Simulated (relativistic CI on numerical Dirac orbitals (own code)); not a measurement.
Judd-Ofelt analysis for Cf⁵⁺

Calculated at this level of theory: Dirac-Coulomb-Breit CI, orbitals from a KLI potential per configuration, model QED, valence Slater integrals scaled by 0.7 (own radial code, finite nucleus).

Configuration 5f⁷ alone, in intermediate coupling. Take Ω₂ = 1.62, Ω₄ = 4.92, Ω₆ = 3.36 (10⁻²⁰ cm²) and refractive index n = 1.54 as given. A_ED = 64π⁴e²ν³ n(n² + 2)²/[27h(2J + 1)] Σ Ω_λ |U^λ|², in Gaussian units with ν in cm⁻¹, and A_MD is n³ times the free-ion magnetic-dipole rate; a dash marks a rate that is forbidden or under 2 % of the level's free-ion decay.

Emitting level ⁴G°5/2 at 31644 cm⁻¹ (radiative decay alone: multiphonon quenching in a host is left out, and the level can lie too high or too low):

```csv
To,ν (cm⁻¹),U² squared,U⁴ squared,U⁶ squared,Free-ion A(M1) (s⁻¹)
⁸S°7/2,31644,0.0067,0.0185,0.0078,-
⁸S°7/2,17138,0.0563,0.0012,0.1481,35.7
⁶P°5/2,11065,0.0398,0.0785,0.0000,28.5
⁶I°7/2,9780,0.1449,0.1578,0.0008,-
⁶I°9/2,9257,0.0308,0.1603,0.2068,-
⁶P°3/2,7669,0.0574,0.0024,0.0000,1.55
⁶I°17/2,6940,0.0000,0.0000,0.0037,-
⁶I°11/2,5827,0.0000,0.1576,0.0001,-
⁶I°13/2,4560,0.0000,0.0101,0.0149,-
⁶D°9/2,3813,0.0853,0.0119,0.0002,-
⁶I°15/2,3725,0.0000,0.0000,0.0862,-
⁴D°7/2,1897,0.0333,0.0012,0.0503,-
```

(1) Give the rates, branching ratios and the radiative lifetime.

Results:

(1) The rates are:

```csv
To,λ (nm),A_ED (s⁻¹),A_MD (s⁻¹),β (%)
⁸S°7/2,316,1600,0,38.0
⁸S°7/2,584,1180,131,31.1
⁶P°5/2,904,241,104,8.2
⁶I°7/2,1022,374,0,8.9
⁶I°9/2,1080,480,0,11.4
⁶P°3/2,1304,18.6,5.67,0.6
⁶I°17/2,1441,1.62,0,0.0
⁶I°11/2,1716,60.5,0,1.4
⁶I°13/2,2193,3.73,0,0.1
⁶D°9/2,2623,4.32,0,0.1
⁶I°15/2,2684,5.91,0,0.1
⁴D°7/2,5270,0.617,0,0.0
```

τ_rad = 2.37e-04 s. Computed level positions enter as ν³, so measured ones would change the rates. For the strongest line (316 nm) and an assumed effective width Δλ = 3 nm (300 cm⁻¹), the Füchtbauer-Ladenburg formula σ = λ⁴A/(8πcn²Δλ) gives a peak emission cross-section of 0.3 × 10⁻²⁰ cm².

Cost: the run behind this took 0.39 s of wall time on one thread (processor not recorded).
